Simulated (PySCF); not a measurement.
# How methods differ on the excitation energy of Po²⁺

Po²⁺ [Xe] 4f14 5d10 6s2 6p2 (3P) → Po²⁺ [Xe] 4f14 5d10 6s1 6p2 7s1 (5P), as a difference of total energies. Calculation: PySCF 2.14, in aug-cc-pVTZ-DK3 (9s8p6d3f, 84 functions); scalar relativity by spin-free X2C-1e. Correlated levels: valence: [Xe] 4f14 5d10 frozen. The calculations carry no spin-orbit coupling.

| method | excitation energy (eV) |
| --- | --- |
| UHF | 20.893 |
| LDA | 23.191 |
| PBE0 | 22.546 |
| B3LYP | 22.983 |
| MP2 (valence) | 21.536 |
| SCS-MP2 (valence) | 21.855 |

Problem. How much does correlation contribute at MP2 (valence)?

Solution. 21.536 − (20.893) = 0.643 eV, measured against UHF.

Spin-orbit coupling is strong in these open shells (close to jj coupling). The scalar numbers leave it out and a first-order estimate fails, so it can dominate the gap to the real levels.

The promoted electron is Rydberg-like, and one or two diffuse shells describe it only roughly, which tends to raise the upper state.
